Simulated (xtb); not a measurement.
C4H11O, charge +1, singlet, at a GFN2-xTB geometry, atoms displaced at random by about 0.05 Å a coordinate. Base run: GFN1-xTB run with xtb 6.7.1.

The xtb input:
```
$ xtb mol.xyz --gfn 1 --chrg 1 --opt --json

# file mol.xyz
16

C     -2.07077614     0.22146180    -0.22088082
C     -1.23663733    -0.17301779     0.86341886
C      0.17995246     0.24998942     0.66035681
C      0.72037564    -0.45415553    -0.52119430
O      2.28631651    -0.04671389    -0.63572213
H     -3.23856095    -0.02592238    -0.00032524
H     -1.92395544    -0.19006744    -1.15376997
H     -2.06864317     1.26534298    -0.41901609
H     -1.62459456     0.27779174     1.93959169
H     -1.28050381    -1.24336325     1.07173322
H      0.25675881     1.40966761     0.56477457
H      0.75977522     0.06918496     1.54846842
H      0.28323076    -0.10404464    -1.43049860
H      0.72957486    -1.55595411    -0.43591603
H      2.35372625     0.85207688    -0.76114475
H      2.70183122    -0.37299266     0.15414487
```

The base run was repeated with changes; each row names its change, and settings that it needs were set with it.

```
change               ΔE vs base (kJ/mol)  optimiser steps
-------------------  -------------------  ---------------
base                                0.00               10
opt level = loose                   0.07                6
engine = lbfgs                      0.00                -
opt level = sloppy                  0.07                6
opt level = lax                     0.04                7
engine = inertial                   0.11                -
opt level = extreme                -0.03               21
alpb = toluene                (withheld)               10
opt level = crude                   0.16                5
opt level = tight                  -0.03               15
```

Q: Some entries are withheld; supply them.

A: 
- alpb = toluene, ΔE vs base (kJ/mol): -164.5
